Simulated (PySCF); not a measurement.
PySCF input for C4H2BrF, SMILES C#C/C(Br)=C\F, PBE/def2-TZVP. The structure is a stationary point at PBE0-D3(BJ)/def2-SVP. The structure was generated by enumeration; whether it is a known compound was not checked.

```python
import numpy as np
from pyscf import gto, scf, dft, lo
from pyscf.data import radii
from pyscf.prop.polarizability import rks as pol

mol = gto.M(
    atom='''
    C     2.22960458   -1.71830306    0.00000000
    C     1.16070789   -1.14466621    0.00000000
    C    -0.07324091   -0.45559180    0.00000000
    Br   -0.01957652    1.43663481    0.00000000
    C    -1.27504007   -1.05360449    0.00000000
    F    -1.39046402   -2.36680442    0.00000000
    H     3.17323749   -2.23240548    0.00000000
    H    -2.22607197   -0.51557974    0.00000000
    ''',
    basis='def2-TZVP',
    charge=0,
    spin=0,
    symmetry=True,
    max_memory=1600,
    verbose=4,
)
mf = dft.RKS(mol, xc='pbe').density_fit(auxbasis='def2-universal-jkfit')
mf.grids.level = 3
mf.conv_tol = 1e-10
mf.max_cycle = 100
mf.kernel()
mf.analyze()

# [left out here: the lines that compute and print the populations, bond orders and multipoles]
```

Program output:

```
[...]
MO #164 (A" #53), energy= 3.25064217218891 occ= 0
MO #165 (A" #54), energy= 3.26073769926185 occ= 0
MO #166 (A' #112), energy= 3.27710575632271 occ= 0
MO #167 (A" #55), energy= 3.28268549742468 occ= 0
MO #168 (A' #113), energy= 3.30338370111591 occ= 0
MO #169 (A' #114), energy= 3.31709250114028 occ= 0
MO #170 (A" #56), energy= 3.39643564765586 occ= 0
MO #171 (A' #115), energy= 3.41388855982498 occ= 0
MO #172 (A' #116), energy= 3.56040378535036 occ= 0
MO #173 (A' #117), energy= 3.58833374159915 occ= 0
MO #174 (A' #118), energy= 3.65608026641322 occ= 0
MO #175 (A" #57), energy= 3.70374887191773 occ= 0
MO #176 (A' #119), energy= 3.77329823502084 occ= 0
MO #177 (A" #58), energy= 3.80520599723667 occ= 0
MO #178 (A' #120), energy= 3.86850245479877 occ= 0
MO #179 (A" #59), energy= 3.88770885642527 occ= 0
MO #180 (A' #121), energy= 3.94864530386236 occ= 0
MO #181 (A' #122), energy= 4.01659737562359 occ= 0
MO #182 (A" #60), energy= 4.0563802530797 occ= 0
MO #183 (A' #123), energy= 4.11395239141837 occ= 0
MO #184 (A' #124), energy= 4.21611633623971 occ= 0
MO #185 (A" #61), energy= 4.22793023760076 occ= 0
MO #186 (A' #125), energy= 4.27449479644805 occ= 0
MO #187 (A" #62), energy= 4.31671394459376 occ= 0
MO #188 (A' #126), energy= 4.36486467753705 occ= 0
MO #189 (A' #127), energy= 4.49715555014405 occ= 0
MO #190 (A' #128), energy= 4.5160336562168 occ= 0
MO #191 (A' #129), energy= 4.67789841362365 occ= 0
MO #192 (A' #130), energy= 4.81401736390488 occ= 0
MO #193 (A" #63), energy= 4.82485357047415 occ= 0
MO #194 (A' #131), energy= 4.91429807196741 occ= 0
MO #195 (A' #132), energy= 5.08251504474384 occ= 0
MO #196 (A' #133), energy= 5.17010746978946 occ= 0
MO #197 (A' #134), energy= 5.41872625712234 occ= 0
MO #198 (A" #64), energy= 6.69988306563154 occ= 0
MO #199 (A' #135), energy= 6.706986836038 occ= 0
MO #200 (A" #65), energy= 6.8192595688646 occ= 0
MO #201 (A' #136), energy= 6.85888772714657 occ= 0
MO #202 (A" #66), energy= 7.08393347915254 occ= 0
MO #203 (A' #137), energy= 7.22713833451135 occ= 0
MO #204 (A' #138), energy= 7.32660911723568 occ= 0
MO #205 (A' #139), energy= 7.53424841883669 occ= 0
MO #206 (A" #67), energy= 8.14270008544876 occ= 0
MO #207 (A' #140), energy= 8.22633074652573 occ= 0
MO #208 (A" #68), energy= 8.58748995613651 occ= 0
MO #209 (A' #141), energy= 8.71578970348363 occ= 0
MO #210 (A' #142), energy= 8.80213601412737 occ= 0
MO #211 (A' #143), energy= 22.048265710804 occ= 0
MO #212 (A' #144), energy= 22.2443653862272 occ= 0
MO #213 (A' #145), energy= 22.5988130943533 occ= 0
MO #214 (A' #146), energy= 23.2185622724964 occ= 0
MO #215 (A' #147), energy= 56.7253544541156 occ= 0
 ** Mulliken pop on meta-lowdin orthogonal AOs  **
 ** Mulliken pop  **
pop of  0 C 1s            1.99985
pop of  0 C 2s            1.01329
pop of  0 C 3s            0.00612
pop of  0 C 4s            0.00072
pop of  0 C 5s            0.00015
pop of  0 C 2px           1.10395
pop of  0 C 2py           1.01803
pop of  0 C 2pz           1.00969
pop of  0 C 3px           0.00462
pop of  0 C 3py           0.00168
pop of  0 C 3pz           0.00156
pop of  0 C 4px           0.00170
pop of  0 C 4py           0.00091
pop of  0 C 4pz           0.00047
pop of  0 C 3dxy          0.00175
pop of  0 C 3dyz          0.00004
pop of  0 C 3dz^2         0.00081
pop of  0 C 3dxz          0.00013
pop of  0 C 3dx2-y2       0.00086
pop of  0 C 4dxy          0.00014
pop of  0 C 4dyz          0.00006
pop of  0 C 4dz^2         0.00002
pop of  0 C 4dxz          0.00024
pop of  0 C 4dx2-y2       0.00023
pop of  0 C 4f-3          0.00203
pop of  0 C 4f-2          0.00016
pop of  0 C 4f-1          0.00030
pop of  0 C 4f+0          0.00014
pop of  0 C 4f+1          0.00097
pop of  0 C 4f+2          0.00006
pop of  0 C 4f+3          0.00033
pop of  1 C 1s            1.99984
pop of  1 C 2s            0.93155
pop of  1 C 3s            0.00690
pop of  1 C 4s            0.00079
pop of  1 C 5s            0.00020
pop of  1 C 2px           1.05658
pop of  1 C 2py           1.01394
pop of  1 C 2pz           0.99986
pop of  1 C 3px           0.00498
pop of  1 C 3py           0.00371
pop of  1 C 3pz           0.00108
pop of  1 C 4px           0.00131
pop of  1 C 4py           0.00065
pop of  1 C 4pz           0.00016
pop of  1 C 3dxy          0.00170
pop of  1 C 3dyz          0.00010
pop of  1 C 3dz^2         0.00092
pop of  1 C 3dxz          0.00057
pop of  1 C 3dx2-y2       0.00093
pop of  1 C 4dxy          0.00028
pop of  1 C 4dyz          0.00011
pop of  1 C 4dz^2         0.00005
pop of  1 C 4dxz          0.00021
pop of  1 C 4dx2-y2       0.00042
pop of  1 C 4f-3          0.00182
pop of  1 C 4f-2          0.00027
pop of  1 C 4f-1          0.00029
pop of  1 C 4f+0          0.00025
pop of  1 C 4f+1          0.00090
pop of  1 C 4f+2          0.00014
pop of  1 C 4f+3          0.00055
pop of  2 C 1s            1.99986
pop of  2 C 2s            0.96660
pop of  2 C 3s            0.00461
pop of  2 C 4s            0.00161
pop of  2 C 5s            0.00018
pop of  2 C 2px           1.04215
pop of  2 C 2py           0.91469
pop of  2 C 2pz           1.12331
pop of  2 C 3px           0.00470
pop of  2 C 3py           0.00490
pop of  2 C 3pz           0.00139
pop of  2 C 4px           0.00197
pop of  2 C 4py           0.00180
pop of  2 C 4pz           0.00021
pop of  2 C 3dxy          0.00232
pop of  2 C 3dyz          0.00170
pop of  2 C 3dz^2         0.00285
pop of  2 C 3dxz          0.00104
pop of  2 C 3dx2-y2       0.00165
pop of  2 C 4dxy          0.00025
pop of  2 C 4dyz          0.00022
pop of  2 C 4dz^2         0.00019
pop of  2 C 4dxz          0.00009
pop of  2 C 4dx2-y2       0.00051
pop of  2 C 4f-3          0.00123
pop of  2 C 4f-2          0.00004
pop of  2 C 4f-1          0.00070
pop of  2 C 4f+0          0.00072
pop of  2 C 4f+1          0.00071
pop of  2 C 4f+2          0.00005
pop of  2 C 4f+3          0.00022
pop of  3 Br 1s           1.99997
pop of  3 Br 2s           1.99923
pop of  3 Br 3s           1.99777
pop of  3 Br 4s           1.91933
pop of  3 Br 5s           0.00278
pop of  3 Br 6s           0.00183
pop of  3 Br 2px          1.99998
pop of  3 Br 2py          1.99998
pop of  3 Br 2pz          1.99998
pop of  3 Br 3px          1.99976
pop of  3 Br 3py          1.99958
pop of  3 Br 3pz          1.99975
pop of  3 Br 4px          1.96696
pop of  3 Br 4py          1.13622
pop of  3 Br 4pz          1.94542
pop of  3 Br 5px          0.00230
pop of  3 Br 5py          0.00467
pop of  3 Br 5pz          0.00127
pop of  3 Br 6px          0.00021
pop of  3 Br 6py          0.00049
pop of  3 Br 6pz          0.00017
pop of  3 Br 3dxy         1.99986
pop of  3 Br 3dyz         1.99987
pop of  3 Br 3dz^2        1.99988
pop of  3 Br 3dxz         1.99990
pop of  3 Br 3dx2-y2      1.99985
pop of  3 Br 4dxy         0.00130
pop of  3 Br 4dyz         0.00440
pop of  3 Br 4dz^2        0.00163
pop of  3 Br 4dxz         0.00045
pop of  3 Br 4dx2-y2      0.00413
pop of  3 Br 5dxy         0.00070
pop of  3 Br 5dyz         0.00007
pop of  3 Br 5dz^2        0.00004
pop of  3 Br 5dxz         0.00009
pop of  3 Br 5dx2-y2      0.00009
pop of  3 Br 6dxy         0.00003
pop of  3 Br 6dyz         0.00001
pop of  3 Br 6dz^2        0.00002
pop of  3 Br 6dxz         0.00001
pop of  3 Br 6dx2-y2      0.00003
pop of  3 Br 4f-3         0.00045
pop of  3 Br 4f-2         0.00004
pop of  3 Br 4f-1         0.00029
pop of  3 Br 4f+0         0.00016
pop of  3 Br 4f+1         0.00003
pop of  3 Br 4f+2         0.00022
pop of  3 Br 4f+3         0.00026
pop of  4 C 1s            1.99986
pop of  4 C 2s            0.96556
pop of  4 C 3s            0.00699
pop of  4 C 4s            0.00069
pop of  4 C 5s            0.00014
pop of  4 C 2px           1.09417
pop of  4 C 2py           0.71669
pop of  4 C 2pz           1.01202
pop of  4 C 3px           0.00805
pop of  4 C 3py           0.01285
pop of  4 C 3pz           0.00170
pop of  4 C 4px           0.00097
pop of  4 C 4py           0.00071
pop of  4 C 4pz           0.00005
pop of  4 C 3dxy          0.00373
pop of  4 C 3dyz          0.00364
pop of  4 C 3dz^2         0.00181
pop of  4 C 3dxz          0.00060
pop of  4 C 3dx2-y2       0.00217
pop of  4 C 4dxy          0.00036
pop of  4 C 4dyz          0.00011
pop of  4 C 4dz^2         0.00012
pop of  4 C 4dxz          0.00008
pop of  4 C 4dx2-y2       0.00065
pop of  4 C 4f-3          0.00103
pop of  4 C 4f-2          0.00003
pop of  4 C 4f-1          0.00050
pop of  4 C 4f+0          0.00043
pop of  4 C 4f+1          0.00075
pop of  4 C 4f+2          0.00010
pop of  4 C 4f+3          0.00030
pop of  5 F 1s            1.99995
pop of  5 F 2s            1.81904
pop of  5 F 3s            0.00435
pop of  5 F 4s            0.00062
pop of  5 F 5s            0.00002
pop of  5 F 2px           1.94707
pop of  5 F 2py           1.53685
pop of  5 F 2pz           1.88117
pop of  5 F 3px           0.00392
pop of  5 F 3py           0.00175
pop of  5 F 3pz           0.00174
pop of  5 F 4px           0.00008
pop of  5 F 4py           0.00011
pop of  5 F 4pz           0.00015
pop of  5 F 3dxy          0.00142
pop of  5 F 3dyz          0.00161
pop of  5 F 3dz^2         0.00121
pop of  5 F 3dxz          0.00002
pop of  5 F 3dx2-y2       0.00341
pop of  5 F 4dxy          0.00014
pop of  5 F 4dyz          0.00011
pop of  5 F 4dz^2         0.00016
pop of  5 F 4dxz          0.00000
pop of  5 F 4dx2-y2       0.00040
pop of  5 F 4f-3          0.00015
pop of  5 F 4f-2          0.00000
pop of  5 F 4f-1          0.00009
pop of  5 F 4f+0          0.00003
pop of  5 F 4f+1          0.00000
pop of  5 F 4f+2          0.00005
pop of  5 F 4f+3          0.00007
pop of  6 H 1s            0.80633
pop of  6 H 2s            0.00696
pop of  6 H 3s            0.00415
pop of  6 H 2px           0.00086
pop of  6 H 2py           0.00037
pop of  6 H 2pz           0.00020
pop of  7 H 1s            0.85106
pop of  7 H 2s            0.00648
pop of  7 H 3s            0.00348
pop of  7 H 2px           0.00083
pop of  7 H 2py           0.00048
pop of  7 H 2pz           0.00026
 [note: PySCF takes these on meta-Lowdin orbitals]
 ** Mulliken atomic charges  **
charge of    0C =     -0.17100
charge of    1C =     -0.03105
charge of    2C =     -0.08246
charge of    3Br =      0.00852
charge of    4C =      0.16314
charge of    5F =     -0.20571
charge of    6H =      0.18113
charge of    7H =      0.13742
Dipole moment(X, Y, Z, Debye): -0.12149, -0.21037,  0.00000
Mulliken charges [-0.0887  0.0184 -0.0891 -0.0434  0.0225 -0.1206  0.1732  0.1277] spin [0. 0. 0. 0. 0. 0. 0. 0.]
lowdin charges [-0.0502 -0.1083 -0.4383  0.3803 -0.2901  0.2404  0.1334  0.1327] spin [0. 0. 0. 0. 0. 0. 0. 0.]
meta_lowdin charges [-0.171  -0.031  -0.0825  0.0085  0.1631 -0.2057  0.1811  0.1374] spin [0. 0. 0. 0. 0. 0. 0. 0.]
IAO charges [-0.1979 -0.0243 -0.1347  0.0491  0.1487 -0.2177  0.2101  0.1668] spin [0. 0. 0. 0. 0. 0. 0. 0.]
bond order C1-C2: Mayer 2.583, Wiberg (Lowdin) 2.842
bond order C1-C3: Mayer -0.053, Wiberg (Lowdin) 0.301
bond order C2-C3: Mayer 1.244, Wiberg (Lowdin) 1.367
bond order C2-Br4: Mayer -0.045, Wiberg (Lowdin) 0.172
bond order C3-Br4: Mayer 1.070, Wiberg (Lowdin) 1.539
bond order C1-C5: Mayer 0.099, Wiberg (Lowdin) 0.104
bond order C2-C5: Mayer 0.010, Wiberg (Lowdin) 0.267
bond order C3-C5: Mayer 1.677, Wiberg (Lowdin) 1.884
bond order Br4-C5: Mayer 0.107, Wiberg (Lowdin) 0.256
bond order C3-F6: Mayer -0.005, Wiberg (Lowdin) 0.181
bond order C5-F6: Mayer 1.151, Wiberg (Lowdin) 1.830
bond order C1-H7: Mayer 0.988, Wiberg (Lowdin) 0.915
bond order C2-H7: Mayer -0.016, Wiberg (Lowdin) 0.123
bond order C3-H8: Mayer -0.039, Wiberg (Lowdin) 0.110
bond order C5-H8: Mayer 0.976, Wiberg (Lowdin) 0.866
dipole / D [-0.1215 -0.2104  0.    ] traceless quadrupole (Buckingham) / D A [[ 8.0733 -5.5154  0.    ]
 [-5.5154 -2.976   0.    ]
 [ 0.      0.     -5.0973]]
ESP charges [-0.578   0.4095 -0.4101  0.0092  0.2565 -0.1341  0.3486  0.0983]
Isotropic polarizability 69.2775262905
Polarizability anisotropy 44.6480295035
 [note: PySCF takes this from the diagonal elements only (xx 88.51, yy 79.33, zz 39.99 bohr^3); in this frame xy is -9.52 bohr^3, so the full, rotation-invariant anisotropy is larger]
```

The run converged.
